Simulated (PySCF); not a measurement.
Isomers of C4H9NOSi2, one GFN2-xTB conformer each. Single-point energies are computed at PBE0/pcSseg-1 (PySCF, gas phase, no added dispersion term), electronic only.

```csv
SMILES,GFN2-xTB relative energy (kcal/mol)
N#CC[SiH2]C[SiH2]C=O,46.5
O=CC#CCN([SiH3])[SiH3],15.0
C#C[Si@@H](C)NC(=O)[SiH3],26.9
[H]/N=C\C(C=O)=C/[SiH2][SiH3],53.9
N#C[C@]([SiH3])(C=O)C[SiH3],28.0
CO[SiH2][C@@H]1[SiH2][C@H]1C#N,16.0
CO[SiH2][C@@H]1C[Si@H]1C#N,33.2
C[SiH2]/C=C(\C#N)O[SiH3],0.0
```

Conformers: `[N:1]#[C:2][CH2:3][SiH2:4][CH2:5][SiH2:6][CH:7]=[O:8]` with C2–C3–Si4–C5 54°, C3–Si4–C5–Si6 -162°, Si4–C5–Si6–C7 -24°, C5–Si6–C7–O8 13°; `[O:1]=[CH:2][C:3]#[C:4][CH2:5][N:6]([SiH3:7])[SiH3:8]` with C4–C5–N6–Si7 -81°; `[CH:1]#[C:2][Si@@H:3]([CH3:4])[NH:5][C:6](=[O:7])[SiH3:8]` with C2–Si3–N5–C6 175°, Si3–N5–C6–O7 0°; `[H]/[N:1]=[CH:2]\[C:3]([CH:4]=[O:5])=[CH:6]/[SiH2:7][SiH3:8]` with N1–C2–C3–C4 1°, C2–C3–C4–O5 -3°, C3–C6–Si7–Si8 63°; `[N:1]#[C:2][C@:3]([SiH3:4])([CH:5]=[O:6])[CH2:7][SiH3:8]` with C2–C3–C5–O6 -149°, C2–C3–C7–Si8 60°; `[CH3:1][O:2][SiH2:3][C@@H:4]1[SiH2:5][C@H:6]1[C:7]#[N:8]` with C1–O2–Si3–C4 -179°, O2–Si3–C4–Si5 27°; `[CH3:1][O:2][SiH2:3][C@@H:4]1[CH2:5][Si@H:6]1[C:7]#[N:8]` with C1–O2–Si3–C4 -177°, O2–Si3–C4–C5 54°; `[CH3:1][SiH2:2]/[CH:3]=[C:4](\[C:5]#[N:6])[O:7][SiH3:8]` with C1–Si2–C3–C4 -70°, C3–C4–O7–Si8 177°.

Task: What does PBE0/pcSseg-1 give for the same structures?

Result: 
| SMILES | PBE0/pcSseg-1 E (Eh) | PBE0/pcSseg-1 (kcal/mol) | GFN2-xTB (kcal/mol) | point group |
| --- | --- | --- | --- | --- |
| CO[SiH2][C@@H]1C[Si@H]1C#N | -866.15349 | 0.0 | 33.2 | C1 |
| C[SiH2]/C=C(\C#N)O[SiH3] | -866.15132 | 1.4 | 0.0 | C1 |
| C#C[Si@@H](C)NC(=O)[SiH3] | -866.15129 | 1.4 | 26.9 | C1 |
| N#CC[SiH2]C[SiH2]C=O | -866.14346 | 6.3 | 46.5 | C1 |
| CO[SiH2][C@@H]1[SiH2][C@H]1C#N | -866.14306 | 6.5 | 16.0 | C1 |
| N#C[C@]([SiH3])(C=O)C[SiH3] | -866.12262 | 19.4 | 28.0 | C1 |
| [H]/N=C\C(C=O)=C/[SiH2][SiH3] | -866.10884 | 28.0 | 53.9 | C1 |
| O=CC#CCN([SiH3])[SiH3] | -866.09566 | 36.3 | 15.0 | near Cs |

GFN2-xTB puts C[SiH2]/C=C(\C#N)O[SiH3] lowest instead; measured from each level's own lowest isomer, the values differ by up to 40.2 kcal/mol (N#CC[SiH2]C[SiH2]C=O: 46.5 against 6.3). As drawn, the lowest has a three-membered ring, a C≡N group and an Si–O bond, which the highest lacks; the highest has a C=O bond and a C≡C bond, which the lowest lacks. Neighbours under 2.5 kcal/mol apart (CO[SiH2][C@@H]1C[Si@H]1C#N and C[SiH2]/C=C(\C#N)O[SiH3]; C[SiH2]/C=C(\C#N)O[SiH3] and C#C[Si@@H](C)NC(=O)[SiH3]; N#CC[SiH2]C[SiH2]C=O and CO[SiH2][C@@H]1[SiH2][C@H]1C#N) can change places with a better method, another conformer or zero-point energy.

Task: Which frontier levels, dipoles and rotational constants go with these structures?

Result: 
```csv
SMILES,"HOMO (eV, PBE0/pcSseg-1)",LUMO (eV),dipole (D),"A, B, C (MHz)"
CO[SiH2][C@@H]1C[Si@H]1C#N,-7.35,-0.90,4.80,"3484, 659.6, 623.3"
C[SiH2]/C=C(\C#N)O[SiH3],-7.51,-1.69,2.23,"2990, 700.5, 618.2"
C#C[Si@@H](C)NC(=O)[SiH3],-7.26,-0.58,2.96,"2579, 726.0, 609.4"
N#CC[SiH2]C[SiH2]C=O,-7.54,-1.98,4.52,"2591, 779.7, 646.6"
CO[SiH2][C@@H]1[SiH2][C@H]1C#N,-7.36,-0.60,5.59,"2562, 779.2, 704.8"
N#C[C@]([SiH3])(C=O)C[SiH3],-8.02,-1.55,2.92,"1716, 1101, 912.9"
[H]/N=C\C(C=O)=C/[SiH2][SiH3],-7.21,-2.74,4.20,"2433, 714.1, 627.9"
O=CC#CCN([SiH3])[SiH3],-7.52,-1.89,3.49,"2331, 634.0, 560.5"
```

Timing: 8 timed runs behind this (PBE0/pcSseg-1 NMR shielding; inputs of 17 atoms) took 39 to 97 s of wall time each (median 63 s), on one thread of various Arm Neoverse and Intel Xeon processors. The hosts were shared, so the times are rough.
